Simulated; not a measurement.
Reactions of `N[SiH](F)F`.

Computed with an electronic-structure code on PBE0-D4/def2-TZVP structures; ΔE is electronic, products minus reactants. CBS: MP2 limit from def2 TZ/QZ plus the TZ coupled-cluster correction, frozen cores. Small cases extrapolate CCSD(T) itself. DFT in def2-TZVPP. Each species was taken in one conformer, which may not be the lowest.

| reaction | PBE-D4 (eV) |
| --- | --- |
| `N[SiH](F)F` + `N[SiH](Cl)Cl` → `F[SiH](F)N[SiH](Cl)Cl` + NH₃ | -0.04 |
| `N[SiH](F)F` + `C=C[SiH2]N[SiH](Cl)Cl` → `F[SiH](F)N[SiH](Cl)Cl` + `C=C[SiH2]N` | 0.11 |
| `N[SiH](F)F` → H–F + `N[Si]F` | 2.79 |
| `N[SiH](F)F` → F₂ + `N[SiH]` | 9.79 |

Problem. Give the CCSD(T)/CBS values in the same order. (An estimate is asked.)

Solution. The calculation gave: -0.06, 0.12, 3.05, 10.63 eV.

Largest T1 diagnostic: 0.015, for `N[SiH]`.

Extrapolated directly: `N[SiH](F)F` → H–F + `N[Si]F`; `N[SiH](F)F` → F₂ + `N[SiH]`.

Wall times of runs on species here: PBE0-D4/def2-TZVP vibrational analysis (8 runs), 1.2 s to 5.3 min each. They ran on 2 threads of AMD EPYC 7R13 (where recorded). Some shared hosts; development build.
